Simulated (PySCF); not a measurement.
## Static response to an electric field

Compound: FH₆PSi₂.
Numbering: `[F:1][P:2]([SiH3:3])[SiH3:4]` (hydrogens: H5, H6, H7 on Si3; H8, H9, H10 on Si4)

Cartesian coordinates in Å at the GFN2-xTB, normal-mode sample at 600 K level; atoms count from 1:
```
atom  x, y, z in Å
F1     0.3293    2.0778    0.4867
P2     0.0392    0.9577   -0.7368
Si3   -1.7609    0.1037    0.0394
Si4    1.7687   -0.4800   -0.0788
H5    -2.8812    1.0969    0.2658
H6    -1.6415   -0.3407    1.4237
H7    -1.8686   -1.1299   -0.8410
H8     2.9450    0.2123   -0.6824
H9     1.5739   -1.8540   -0.6014
H10    1.7180   -0.7140    1.4522
```

Level: CAM-B3LYP/def2-SVPD (PySCF), static field, nuclei fixed, core orbitals frozen in the response. The polarisability tensor in these axes (au):

```
x   105.15  -6.66  -2.25
y    -6.66  81.98  -3.20
z    -2.25  -3.20  75.25
```

Question: What are the eigenvalues, a third of the trace, and Δα (Δα² = ½Σ(αi − αj)² over the three pairs)?

Answer: Principal values 73.26, 82.14 and 106.99 au; mean 87.46 au = 12.96 Å³ = 14.42 × 10⁻⁴⁰ C²·m²/J; Δα = 30.28 au (35 % of the mean).

Question: What is the dipole moment, and where does it point?

Answer: (0.03, -1.77, -0.57) D, 1.86 D in size, pointing from the negative to the positive side. Measured along this direction, the outermost atoms are F1 at the negative end and H9 at the positive end.

Question: Find the Langevin capture rate constant for H3O+ (19.018 u) meeting this molecule (111.973 u), k = 2.342 × 10⁻⁹ cm³/s × √(α in Å³ / reduced mass in u).

Answer: The reduced mass is 16.26 u, so k = 2.09 × 10⁻⁹ cm³/s. The formula leaves out the permanent dipole, which adds to the capture rate.

Question: Refractivity n − 1 of an ideal gas of it at 350 K and 1 atm, from the electronic α?

Answer: N = p/kT = 2.0968 × 10¹⁹ cm⁻³, so n − 1 = 2π × N × 12.96 × 10⁻²⁴ cm³ = 1708 × 10⁻⁶ at long wavelengths.

Question: In a dilute gas of rigid molecules at 298 K, how does the orientational term μ²/3kT compare with the electronic polarisability?

Answer: In Gaussian units μ²/3kT = 28.18 Å³ against 12.96 Å³, a ratio of 2.17; the Debye molar polarisation (4π/3)N_A(α + μ²/3kT) is 103.8 cm³/mol, leaving out the vibrational part.

Question: Molar refractivity from α?

Answer: Lorentz–Lorenz: R = (4π/3)N_A α = 2.5225 cm³/(mol·Å³) × 12.96 Å³ = 32.7 cm³/mol, in the limit of long wavelengths.

Question: Give the principal axes and the span of the nuclei along them.

Answer: Largest value along (0.97, -0.25, -0.04), where the nuclei span 5.90 Å; middle along (0.20, 0.86, -0.47), 2.92 Å; least along (0.15, 0.44, 0.88), 2.93 Å. 

The geometry is no minimum: it is one classical normal-mode sample at 600 K about the GFN2-xTB minimum, 0.44 eV above it at that level.

The TDDFT CAM-B3LYP/def2-SVPD run behind this (10 atoms in its input) took 15 s of wall time on one thread of Arm Neoverse V1, with a peak memory of 0.65 GiB. The host was shared with other jobs.
